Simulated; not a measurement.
Gas-phase reaction 2 R1 + R2 + R3 + 3 R4 → 6 P1 + P2, each structure at its B3LYP-D3(BJ)/def2-SVP stationary point, reached from a drawn start (curvature not checked).
P1: H2 (SMILES [H][H]), charge 0, multiplicity 1.
R1, H2O (SMILES O) (charge 0, multiplicity 1):
```xyz
3

O      0.0000     0.0000     0.4007
H      0.0000     0.7570    -0.2004
H      0.0000    -0.7570    -0.2004
```
R2: HCl (SMILES Cl), charge 0, multiplicity 1.
R3: HF (SMILES F), charge 0, multiplicity 1.
R4: SiH4 (SMILES [SiH4]), charge 0, multiplicity 1.
P2, ClFH6O2Si3 (SMILES F[Si](Cl)(O[SiH3])O[SiH3]) (charge 0, multiplicity 1):
```xyz
13

Si     0.1306     1.1011     0.6437
O     -0.8110    -0.2258     0.5786
Si    -2.3885    -0.7323     0.3274
O      1.5759     0.8121    -0.0347
Si     2.4277    -0.3689    -0.8617
F      0.3535     1.5231     2.1791
Cl    -0.8085     2.6673    -0.2903
H     -2.7477    -0.5427    -1.1041
H     -3.3158     0.0518     1.1877
H     -2.4506    -2.1726     0.6832
H      1.6087    -0.8715    -1.9998
H      2.7481    -1.4945     0.0576
H      3.6778     0.2528    -1.3668
```

P less R. No zero-point or thermal terms. One arrangement of each flexible species, with no search for the lowest.

Correlated levels freeze the cores.

The values were computed with an electronic-structure code (Gaussian basis) for Hartree–Fock, density functionals and correlated methods. No computed number here is a measurement.

### Question
Estimate the reaction energy that CCSD(T)/cc-pV(T+d)Z returns for this input.

### Answer
-129.5 kcal/mol

### Question
Predict the reaction energy from CCSD/cc-pV(T+d)Z.

### Answer
-126.3 kcal/mol

### Question
Estimate the reaction energy that MP2/cc-pV(Q+d)Z returns for this input.

### Answer
-139.8 kcal/mol

The program is an electronic-structure code.
